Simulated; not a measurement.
Results at the PBE0-D4/def2-TZVP geometry: HOMO energy (PBE0/def2-TZVPP) -6.26 eV; HOMO–LUMO gap (ωB97M-V/def2-TZVPP) 8.52 eV; LUMO energy (ωB97M-V/def2-TZVPP) 0.14 eV.

Q: Which molecule gave them?
A. `BN=CC`
B. `N[SiH](O)[SnH3]`
C. `O=[C]([SiH3])[GaH2]`
D. `N=[C]([SiH3])[GeH3]`

A: C. The others give `N=[C]([SiH3])[GeH3]`: -6.90, 10.08, 0.99; `BN=CC`: -7.71, 11.76, 1.73; `N[SiH](O)[SnH3]`: -7.30, 10.86, 1.51.

Wall times of runs on species here: PBE0-D4/def2-TZVP vibrational analysis (2 runs), 94 s to 1.7 min each. They ran on 2 to 4 threads of Arm Neoverse V2. Shared hosts; development build.
